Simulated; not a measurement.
Isolated molecules relaxed with PBE0-D4/def2-TZVP; ΔE leaves out vibrations. CCSD(T)/CBS adds triple-zeta CCSD(T) − MP2 to the extrapolated MP2 energy (def2 sets, frozen cores). This one scheme is used for every species. Each species was taken in one conformer, which may not be the lowest.

Consider the ligand exchange at the Al–C bond: `C=C[CH2][Al]([F])[F]` + NH₃ → `[NH2][Al]([F])[F]` + `C=CC`.

```json
{"species": "`C=C[CH2][Al]([F])[F]`", "CCSD(T)/CBS(def2) energy (Eh)": "-558.91415"}
{"species": "NH₃", "CCSD(T)/CBS(def2) energy (Eh)": "-56.50880"}
{"species": "`[NH2][Al]([F])[F]`", "CCSD(T)/CBS(def2) energy (Eh)": "-497.71159"}
{"species": "`C=CC`", "CCSD(T)/CBS(def2) energy (Eh)": "-117.74610"}
```

(1) Work out ΔE.

(2) What do rigid-rotor, harmonic-oscillator terms from PBE0-D4/def2-TZVP frequencies (298.15 K, 1 bar) make of the CCSD(T)/CBS value? (Estimate.)

Largest T1 diagnostic among the species: 0.012.

Results:

(1) ΔE = (-497.71159) + (-117.74610) − (-558.91415) − (-56.50880) = -0.03474 Eh = -21.8 kcal/mol.

(2) The calculation gave: ΔZPE = +0.7 kcal/mol, ΔH = -21.7 kcal/mol, ΔS = 11 J/(mol·K), ΔG = -22.5 kcal/mol.

From PBE to PBE0 (25 % exact exchange), in def2-TZVPP and without D4, ΔE moves by −0.8 kcal/mol. At CCSD(T), def2-SVP lies −1.1 kcal/mol from the extrapolated value and def2-TZVPP −0.1 kcal/mol.

Wall times of runs on species here (4 to 11 atoms): CCSD(T)/def2-SVP single point (4 runs), 0.51 to 7 s each; PBE0-D4/def2-TZVP vibrational analysis (4 runs), 7.5 s to 2.7 min each. They ran on 2 to 4 threads of various AMD EPYC and Arm Neoverse processors (where recorded). Some hosts were shared with other jobs. The program was a development build.
